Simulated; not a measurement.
All-electron atom: Rg I in [Rn] 5f14 6d10 7s1 (a chosen configuration; the ground configuration is not known).

Calculated with a radial shooting solver on a logarithmic mesh with Libxc functionals: scalar-relativistic Kohn-Sham, PBEsol, spin-polarised, spherical densities, finite nucleus; open shells are filled with parallel spins first (spin-orbit coupling, left out, can overturn this in heavy ions); Fermi nuclear charge, rms radius 6.05 fm (estimated from 0.836 A^(1/3) + 0.57 fm).

Energy parts (hartree):
total: -45770.9999
kinetic: 60081.3368
electron-nucleus: -121563.4963
Hartree: 16372.1043
exchange-correlation: -660.9448

Orbitals (lengths in bohr, moments of r in powers of bohr):
| orbital | occ. | eigenvalue (hartree) | <r^4> | <r^2> |
|---|---|---|---|---|
| 1s up | 1 | -6887.633 | 6.602e-08 | 0.0001453 |
| 1s down | 1 | -6887.632 | 6.602e-08 | 0.0001453 |
| 2s up | 1 | -1395.567 | 8.086e-06 | 0.002115 |
| 2s down | 1 | -1395.567 | 8.086e-06 | 0.002115 |
| 2p up | 3 | -1055.767 | 9.646e-06 | 0.002181 |
| 2p down | 3 | -1055.767 | 9.646e-06 | 0.002181 |
| 3s up | 1 | -372.8051 | 0.0002876 | 0.01375 |
| 3s down | 1 | -372.8049 | 0.0002876 | 0.01375 |
| 3p up | 3 | -282.0277 | 0.0004214 | 0.01640 |
| 3p down | 3 | -282.0275 | 0.0004214 | 0.01640 |
| 3d up | 5 | -225.7470 | 0.0003394 | 0.01400 |
| 3d down | 5 | -225.7468 | 0.0003394 | 0.01400 |
| 4s up | 1 | -105.6469 | 0.005381 | 0.06147 |
| 4s down | 1 | -105.6466 | 0.005381 | 0.06147 |
| 4p up | 3 | -76.26190 | 0.008666 | 0.07748 |
| 4p down | 3 | -76.26150 | 0.008665 | 0.07748 |
| 4d up | 5 | -54.84794 | 0.01055 | 0.08359 |
| 4d down | 5 | -54.84751 | 0.01055 | 0.08359 |
| 4f up | 7 | -34.80577 | 0.009661 | 0.07578 |
| 4f down | 7 | -34.80537 | 0.009661 | 0.07578 |
| 5s up | 1 | -26.92658 | 0.07847 | 0.2379 |
| 5s down | 1 | -26.92609 | 0.07847 | 0.2379 |
| 5p up | 3 | -17.16958 | 0.1430 | 0.3188 |
| 5p down | 3 | -17.16896 | 0.1429 | 0.3188 |
| 5d up | 5 | -9.41474 | 0.2481 | 0.4114 |
| 5d down | 5 | -9.41386 | 0.2480 | 0.4114 |
| 6s up | 1 | -4.62814 | 1.426 | 1.007 |
| 6s down | 1 | -4.62718 | 1.425 | 1.007 |
| 5f up | 7 | -2.31847 | 0.6573 | 0.6217 |
| 5f down | 7 | -2.31741 | 0.6561 | 0.6214 |
| 6p up | 3 | -2.06483 | 3.827 | 1.613 |
| 6p down | 3 | -2.06219 | 3.792 | 1.608 |
| 7s up | 1 | -0.31821 | 89.20 | 7.463 |
| 7s down | 0 | -0.29492 | 92.20 | 7.534 |
| 6d up | 5 | -0.24130 | 32.95 | 4.130 |
| 6d down | 5 | -0.22733 | 32.12 | 4.062 |

The highest occupied level is 6d down at -6.186 eV. The configuration is held as typed, so some empty levels lie below it. The density falls to 0.001 e/bohr^3 at r = 4.34 bohr. Spin moment in Bohr magnetons: 1. The spin density at the nucleus is 1432 e/bohr^3 (1s 4, 2s 1, 3s 0, 4s -0, 5s 0, 6s 1, 7s 1425).

The calculation behind this took 0.34 s of wall time on one thread of Arm Neoverse V2. The host was shared with other jobs, which can slow a run.
